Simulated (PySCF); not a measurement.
# Electron correlation in Ag⁺ (silver, charge +1)

[Kr] 4d9 5p1, one real determinant (an excited configuration). Calculation: PySCF 2.14, in x2c-TZVPPall; scalar relativity by spin-free X2C-1e. Frozen: [Ar] 3d10; 18 electrons correlated.

| level | correlation energy (mhartree) |
| --- | --- |
| CCSD | -566.88 |
| (T) | -13.51 |
| CCSD(T) | -580.39 |

Diagnostics: T1 = 0.010, D1 = 0.0555, largest double amplitude 0.026.

The real determinant used has ⟨L²⟩ near 8 against 12 for a pure F term, so it mixes terms.

Cost of the coupled-cluster step: of the order of 40 core-seconds, for 18 correlated electrons.

The basis was made for the ground configuration and has no added diffuse functions, which can raise the energy of the promoted electron.

The reference is one real determinant that mixes LS terms of this configuration.

This basis was not built for core-valence correlation, so the inner-shell part is incomplete.
